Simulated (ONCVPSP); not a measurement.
PBEsol ONCV dataset for thallium, fully relativistic all-electron reference.

thallium, optimised norm-conserving Vanderbilt (ONCV), made with ONCVPSP 4.0.1 (PBEsol, fully relativistic). Core [Xe] 4f14, reference 5d10 6s1.5 (charge +1.5). Waves: 6s: rc 2.15 bohr, ncon 4, nbas 7, qcut 2.6 1/bohr, 2 projectors, debl 1.7 Ha; p scattering state at 0.09 Ha: rc 1.75 bohr, ncon 3, nbas 7, qcut 5.4 1/bohr, 2 projectors, debl 3.5 Ha; 5d: rc 1.35 bohr, ncon 3, nbas 6, qcut 6.3 1/bohr, local. Local part: the d channel. Core correction: none.

Open shells are filled in proportion to 2j + 1.

All-electron outer shells of the reference configuration (PBEsol, scalar-relativistic, ld1.x):

```tsv
shell	level (eV)	outermost node (bohr)	outermost maximum (bohr)
5p	-88.61	0.50	0.91
5d	-27.88	0.53	1.11
6s	-20.82	1.04	2.02
```

**Question.** Does this generation succeed?

**Answer.** No. ONCVPSP 4.0.1 stopped with "ERROR pspot: first pseudo wave function has node, program will stop": the optimised pseudo-wave of the first projector has a node, so the radial equation cannot be inverted for a potential. It happened in the p channel.

Time and hardware: the ONCVPSP run behind this lasted 0.95 s of wall time on one thread (processor not recorded).
